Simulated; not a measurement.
Consider the formal exchange of groups at the Se–B bond: `C[Se]B(F)F` + GeH₄ → `C[Se][GeH3]` + `FBF`.

Isolated molecules relaxed with PBE0-D4/def2-TZVP; ΔE leaves out vibrations. CCSD(T)/CBS is the MP2 limit (def2-TZVPP, def2-QZVPP) plus CCSD(T) − MP2 in def2-TZVPP, frozen cores. This one scheme is used for every species. DFT in def2-TZVPP. HSE06 is defined as in plane-wave codes. For Ge, Se outer-core shells are correlated without core-valence functions, which leaves a few kJ/mol of doubt a bond. Scalar relativity is left out up to krypton. Each species was taken in one conformer, which may not be the lowest.

| level | ΔE (kJ/mol) |
| --- | --- |
| HSE06-D4 | 1.1 |
| r2SCANh | 5.0 |
| HF/def2-TZVPP | -10.3 |
| CCSD(T)/def2-TZVPP | 0.4 |

(1) What does CCSD(T)/CBS give? (Best estimate.)

Largest T1 diagnostic among the species: 0.013.

## Answers

(1) The program gave: -2.1 kJ/mol. The listed levels differ from it by 3.2, 7.1, -8.2, 2.5 kJ/mol.

In def2-TZVPP, CCSD(T) changes the Hartree–Fock value by +10.6 kJ/mol (the triples alone add +1.3 kJ/mol) and MP2 changes it by +7.0 kJ/mol. Leaving LDA and LC-ωPBE aside and taking each functional with its dispersion term where it has one, the values, not all of them listed here, spread over 19.5 kJ/mol, from BHLYP-D4 to B97M-V. LDA lies +10.2 kJ/mol from PBE without D4. From r2SCAN to r2SCAN0 (25 % exact exchange), in def2-TZVPP and without D4, ΔE moves by −3.8 kJ/mol.

CCSD(T)/CBS has its own doubt, a few kJ/mol and more with outer-core shells, so smaller differences from it don't rank the levels.

Wall-clock times of runs on species here (4 to 9 atoms): HSE06-D4/def2-TZVPP single point, 0.75 s on 2 threads; LC-wPBE/def2-TZVPP single point (2 runs), 2.2 to 2.3 s each on 4 threads; MP2/def2-QZVPP single point (2 runs), 17 to 20 s each on 4 threads; PBE0-D4/def2-TZVP vibrational analysis (4 runs), 14 s to 1.9 min each on 2 to 4 threads. The processor was Arm Neoverse V1 (where recorded). Some hosts were shared with other jobs. The program was a development build.
